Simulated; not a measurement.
Reactions of `[F][GeH2][O][SiH3]`.

Gas-phase electronic energies from the program, PBE0-D4/def2-TZVP geometries. CCSD(T)/CBS is the MP2 limit (def2-TZVPP, def2-QZVPP) plus CCSD(T) − MP2 in def2-TZVPP, frozen cores. This one scheme is used for every species. def2 core potentials past Kr. For Ge, Te outer-core shells are correlated without core-valence functions, which leaves a few kJ/mol of doubt a bond. Scalar relativity is left out up to krypton. Each species was taken in one conformer, which may not be the lowest.

```csv
reaction,CCSD/CBS(def2) (kcal/mol),HF/CBS(def2) (kcal/mol),CCSD(T)/CBS(def2) (kcal/mol)
`[F][GeH2][O][SiH3]` + `C=C(F)S` → `C=C(F)S[SiH3]` + `[OH][GeH2][F]`,10.3,15.4,9.4
`[F][GeH2][O][SiH3]` + `[NH2][GeH3]` → `[F][GeH2][NH][GeH3]` + `O[SiH3]`,5.0,8.2,4.7
`[F][GeH2][O][SiH3]` + `[CH3][Zn][TeH]` → `[CH3][Zn][Te][GeH2][F]` + `O[SiH3]`,-7.2,-1.7,-8.0
`[F][GeH2][O][SiH3]` + `CBO` → `OBC[SiH3]` + `[OH][GeH2][F]`,22.8,28.0,22.0
`[F][GeH2][O][SiH3]` + `OB(O)Cl` → `OB(Cl)O[SiH3]` + `[OH][GeH2][F]`,2.6,3.2,2.5
`[F][GeH2][O][SiH3]` + `OC(F)(F)F` → `[F][GeH2][O]C(F)(F)F` + `O[SiH3]`,3.9,4.9,3.7
`[F][GeH2][O][SiH3]` + `CC[SiH](O)F` → `[F][GeH]([F])[O][SiH3]` + `CC[SiH2]O`,21.1,20.1,20.8
`[F][GeH2][O][SiH3]` + `[NH2][Al]([OH])[F]` → `[NH2][Al]([F])[O][SiH3]` + `[OH][GeH2][F]`,-3.3,-4.2,-3.1
`[F][GeH2][O][SiH3]` + `NC([SiH3])S` → `NC([SiH3])S[SiH3]` + `[OH][GeH2][F]`,10.9,16.5,9.7
`[F][GeH2][O][SiH3]` + HCl → `[F][GeH2][Cl]` + `O[SiH3]`,-4.4,-4.4,-4.4
```

Largest T1 diagnostic: 0.013, for `[CH3][Zn][TeH]`.

Wall-clock times of runs on species here (2 to 12 atoms): CCSD(T)/def2-QZVPP single point (2 runs), 0.95 to 3.1 s each on 2 threads, plus one NVIDIA H100 GPU for one of the runs; PBE0-D4/def2-TZVP vibrational analysis (19 runs), 1.5 s to 4 min each on 2 to 4 threads, plus one NVIDIA H100 GPU for 2 of the runs. They ran on various AMD EPYC, Arm Neoverse and Intel Xeon processors (where recorded). Some hosts and some GPUs were shared with other jobs. The program was a development build.
